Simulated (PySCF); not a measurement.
PySCF input (HF/def2-TZVPD):

```python
from pyscf import gto, scf, dft

mol = gto.M(
    atom='''
    Sn    0.00062971    0.00084951    0.36831415
    F     1.47719731   -0.88396890   -0.68255558
    F     0.02382513    1.71992043   -0.68607658
    F    -1.50452083   -0.84067105   -0.67755757
    ''',
    basis='def2-tzvpd',
    ecp='def2-tzvp',
    charge=-1,
    spin=0,
    verbose=4,
)

mf = scf.RHF(mol).density_fit(auxbasis='def2-universal-jkfit')
mf.conv_tol = 1e-9
mf.max_cycle = 100
mf.max_memory = 1500
mf.kernel()
if not mf.converged:
    mf = mf.newton()
    mf.kernel(mf.make_rdm1())
mf.analyze()
```

Output:

```
ECP def2-tzvp not found for  F
PySCF version 2.14.0

[INPUT] verbose = 4
[INPUT] num. atoms = 4
[INPUT] num. electrons = 50
[INPUT] charge = -1
[INPUT] spin (= nelec alpha-beta = 2S) = 0
[INPUT] symmetry False subgroup None
[INPUT] Mole.unit = angstrom
[INPUT] Symbol           X                Y                Z      unit          X                Y                Z       unit  Magmom
[INPUT]  1 Sn     0.000629710000   0.000849510000   0.368314150000 AA    0.001189979438   0.001605341240   0.696012871302 Bohr   0.0
[INPUT]  2 F      1.477197310000  -0.883968900000  -0.682555580000 AA    2.791498347844  -1.670459123633  -1.289843110994 Bohr   0.0
[INPUT]  3 F      0.023825130000   1.719920430000  -0.686076580000 AA    0.045022970582   3.250178568744  -1.296496836678 Bohr   0.0
[INPUT]  4 F     -1.504520830000  -0.840671050000  -0.677557570000 AA   -2.843132317403  -1.588638045351  -1.280398240926 Bohr   0.0

nuclear repulsion = 198.977985630133
number of shells = 60
number of NR pGTOs = 262
number of NR cGTOs = 176
basis = def2-tzvpd
ecp = def2-tzvp

******** <class 'pyscf.df.df_jk.DFRHF'> ********
method = DFRHF
initial guess = minao
damping factor = 0
level_shift factor = 0
DIIS = <class 'pyscf.scf.diis.CDIIS'>
diis_start_cycle = 1
diis_space = 8
diis_damp = 0
SCF conv_tol = 1e-09
SCF conv_tol_grad = None
SCF max_cycles = 100
direct_scf = False
Set gradient conv threshold to 3.16228e-05
Initial guess from minao.
******** <class 'pyscf.df.df.DF'> ********
auxbasis = def2-universal-jkfit
init E= -473.778847372684
  HOMO = -0.804385390575355  LUMO = -0.406198284154654  gap/eV = 10.83522
cycle= 1 E= -511.476600355697  delta_E= -37.7  |g|= 2.08  |ddm|= 31.9
  HOMO = -0.0516452135139147  LUMO = 0.204304239349485  gap/eV = 6.96474
cycle= 2 E= -511.891636901303  delta_E= -0.415  |g|= 0.934  |ddm|= 4.59
  HOMO = -0.167176692311919  LUMO = 0.203363576284652  gap/eV = 10.08291
cycle= 3 E= -511.987543094565  delta_E= -0.0959  |g|= 0.13  |ddm|= 0.85
  HOMO = -0.176893060630302  LUMO = 0.204084713520408  gap/eV = 10.36693
cycle= 4 E= -511.990392786734  delta_E= -0.00285  |g|= 0.0547  |ddm|= 0.19
  HOMO = -0.176669542032773  LUMO = 0.204233578399368  gap/eV = 10.36490
cycle= 5 E= -511.990894245783  delta_E= -0.000501  |g|= 0.00989  |ddm|= 0.0612
  HOMO = -0.177340579106989  LUMO = 0.204226701673263  gap/eV = 10.38297
cycle= 6 E= -511.990970836215  delta_E= -7.66e-05  |g|= 0.00157  |ddm|= 0.0557
  HOMO = -0.17732403029158  LUMO = 0.204230143859027  gap/eV = 10.38262
cycle= 7 E= -511.990972455908  delta_E= -1.62e-06  |g|= 0.000684  |ddm|= 0.00676
  HOMO = -0.177195377255739  LUMO = 0.204236958211777  gap/eV = 10.37930
cycle= 8 E= -511.990972841343  delta_E= -3.85e-07  |g|= 0.000173  |ddm|= 0.00396
  HOMO = -0.177182012344211  LUMO = 0.204237285045467  gap/eV = 10.37895
cycle= 9 E= -511.990972863481  delta_E= -2.21e-08  |g|= 3.24e-05  |ddm|= 0.000631
  HOMO = -0.177182816993216  LUMO = 0.204237141001268  gap/eV = 10.37897
[...]
cycle= 10 E= -511.990972864175  delta_E= -6.94e-10  |g|= 7.05e-06  |ddm|= 9.3e-05
  HOMO = -0.177182017875186  LUMO = 0.204237220140436  gap/eV = 10.37895
Extra cycle  E= -511.9909728642  delta_E= -2.41e-11  |g|= 2.52e-06  |ddm|= 2.05e-05
converged SCF energy = -511.9909728642
**** SCF Summaries ****
Total Energy =                        -511.990972864199534
Nuclear Repulsion Energy =             198.977985630133247
One-electron Energy =                -1204.305039960118620
Two-electron Energy =                  493.336081465785867
Two-electron Coulomb Energy =          541.083193969852914
DFT Exchange-Correlation Energy =      -47.747112504067047
HOMO-LUMO gap [eV] =                    10.378946121097357
**** MO energy ****
MO #1   energy= -26.0311013470854  occ= 2
MO #2   energy= -26.0311013463459  occ= 2
MO #3   energy= -26.0310953255617  occ= 2
MO #4   energy= -5.68267426354349  occ= 2
MO #5   energy= -3.87235716155778  occ= 2
MO #6   energy= -3.87235716152979  occ= 2
MO #7   energy= -3.86857899183924  occ= 2
MO #8   energy= -1.30895058570964  occ= 2
MO #9   energy= -1.30895058444583  occ= 2
MO #10  energy= -1.30678282068471  occ= 2
MO #11  energy= -1.13838144687317  occ= 2
MO #12  energy= -1.13838144683121  occ= 2
MO #13  energy= -1.13362133719779  occ= 2
MO #14  energy= -1.12743162526278  occ= 2
MO #15  energy= -1.12743162508571  occ= 2
MO #16  energy= -0.495895953405579 occ= 2
MO #17  energy= -0.415446991148976 occ= 2
MO #18  energy= -0.415446990960455 occ= 2
MO #19  energy= -0.406323347768551 occ= 2
MO #20  energy= -0.394414275855737 occ= 2
MO #21  energy= -0.394414275658908 occ= 2
MO #22  energy= -0.37970075180673  occ= 2
MO #23  energy= -0.379204133761672 occ= 2
MO #24  energy= -0.379204133358045 occ= 2
MO #25  energy= -0.177182017875186 occ= 2
MO #26  energy= 0.204237220140436  occ= 0
MO #27  energy= 0.211189283057558  occ= 0
MO #28  energy= 0.211189283178478  occ= 0
MO #29  energy= 0.229405047297214  occ= 0
MO #30  energy= 0.256858263437352  occ= 0
MO #31  energy= 0.256858263498853  occ= 0
MO #32  energy= 0.269500295578727  occ= 0
MO #33  energy= 0.269500295679133  occ= 0
MO #34  energy= 0.277509766715595  occ= 0
MO #35  energy= 0.34025901937675   occ= 0
MO #36  energy= 0.340259019694282  occ= 0
MO #37  energy= 0.357669264681899  occ= 0
MO #38  energy= 0.373321797040937  occ= 0
MO #39  energy= 0.373321797117881  occ= 0
MO #40  energy= 0.377089337715217  occ= 0
MO #41  energy= 0.38350108424592   occ= 0
MO #42  energy= 0.383501084276733  occ= 0
MO #43  energy= 0.390647854599628  occ= 0
MO #44  energy= 0.464277672198365  occ= 0
MO #45  energy= 0.46427767246815   occ= 0
MO #46  energy= 0.464279276915762  occ= 0
MO #47  energy= 0.543729936848703  occ= 0
MO #48  energy= 0.580033926951096  occ= 0
MO #49  energy= 0.580033927118108  occ= 0
MO #50  energy= 0.607881653181377  occ= 0
MO #51  energy= 0.60788165336381   occ= 0
MO #52  energy= 0.611386287268402  occ= 0
MO #53  energy= 0.672580975115724  occ= 0
MO #54  energy= 0.69861380345432   occ= 0
MO #55  energy= 0.698613804064764  occ= 0
MO #56  energy= 0.731209260947065  occ= 0
MO #57  energy= 0.811331028433068  occ= 0
MO #58  energy= 0.811331028723527  occ= 0
MO #59  energy= 0.861616698011488  occ= 0
MO #60  energy= 0.90439109556668   occ= 0
MO #61  energy= 0.904391096862441  occ= 0
MO #62  energy= 0.933827735460556  occ= 0
MO #63  energy= 0.933827736265675  occ= 0
MO #64  energy= 0.938026024059329  occ= 0
MO #65  energy= 0.973315191922578  occ= 0
MO #66  energy= 0.973315192317765  occ= 0
MO #67  energy= 1.01169262200704   occ= 0
MO #68  energy= 1.01169262251503   occ= 0
MO #69  energy= 1.01768909230516   occ= 0
MO #70  energy= 1.0234316122479    occ= 0
MO #71  energy= 1.1346248720436    occ= 0
MO #72  energy= 1.13462487223325   occ= 0
MO #73  energy= 1.14540168713203   occ= 0
MO #74  energy= 1.18747517369475   occ= 0
MO #75  energy= 1.18747517528355   occ= 0
MO #76  energy= 1.20440154065504   occ= 0
MO #77  energy= 1.26094188004326   occ= 0
MO #78  energy= 1.36082071820417   occ= 0
MO #79  energy= 1.36082071873967   occ= 0
MO #80  energy= 1.3646085700307    occ= 0
MO #81  energy= 1.42913160829301   occ= 0
MO #82  energy= 1.42913160902863   occ= 0
MO #83  energy= 1.47850028740091   occ= 0
MO #84  energy= 1.47850028788983   occ= 0
MO #85  energy= 1.48941320693841   occ= 0
MO #86  energy= 1.49478275259761   occ= 0
MO #87  energy= 1.51570020861067   occ= 0
MO #88  energy= 1.5588380724999    occ= 0
MO #89  energy= 1.55883807305003   occ= 0
MO #90  energy= 1.57771186471669   occ= 0
MO #91  energy= 1.57771186715655   occ= 0
MO #92  energy= 1.65347619038444   occ= 0
MO #93  energy= 1.65347619088041   occ= 0
MO #94  energy= 1.6583570276982    occ= 0
MO #95  energy= 1.74809143116781   occ= 0
MO #96  energy= 2.02011257330491   occ= 0
MO #97  energy= 2.02011257403557   occ= 0
MO #98  energy= 2.74472166258411   occ= 0
MO #99  energy= 2.77158806824142   occ= 0
MO #100 energy= 2.77801853406011   occ= 0
MO #101 energy= 2.77801853486206   occ= 0
MO #102 energy= 2.78606148252762   occ= 0
MO #103 energy= 2.81165155231633   occ= 0
MO #104 energy= 2.81165155319484   occ= 0
MO #105 energy= 2.81504248152947   occ= 0
MO #106 energy= 2.81504248243568   occ= 0
MO #107 energy= 2.83323147558868   occ= 0
[...]
```
